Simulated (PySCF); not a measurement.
Cl6Pt, charge -2, singlet, geometry from GFN2-xTB (such geometries of metal compounds can be far from the true shape) (core potentials on Pt).

Here is a job for PySCF.
```python
from pyscf import gto, scf

mol = gto.Mole()
mol.atom = '''
    Pt   -0.000000    0.000000    0.000000
    Cl    2.079927    0.862497   -0.735908
    Cl    0.743768    0.122523    2.245742
    Cl   -0.743768   -0.122523   -2.245742
    Cl   -2.079927   -0.862497    0.735908
    Cl   -0.855728    2.202872    0.163225
    Cl    0.855728   -2.202872   -0.163225
'''
mol.basis = 'def2-sv(p)'
mol.ecp = {'Pt': 'def2-sv(p)'}
mol.charge = -2
mol.spin = 0
mol.verbose = 4
mol.build()

mf = scf.RHF(mol)
mf.kernel()
```

Task: Give the HOMO-LUMO gap at the level HF/def2-SV(P) in PySCF.

Result: 11.02 eV

Task: Predict the number of basis functions from HF/def2-SV(P).

Result: 133

Task: Give the total energy at the level HF/def2-SV(P).

Result: -2874.6573 Eh

Task: Give the Mulliken (on the basis functions themselves) charges in atom order at the level HF/def2-SV(P).

Result: Pt1 0.86, Cl2 -0.48, Cl3 -0.48, Cl4 -0.48, Cl5 -0.48, Cl6 -0.48, Cl7 -0.48

Task: Give the nuclear repulsion energy at the level HF/def2-SV(P).

Result: 1054.7804 Eh

Task: Give the HOMO energy at the level HF/def2-SV(P).

Result: -2.84 eV
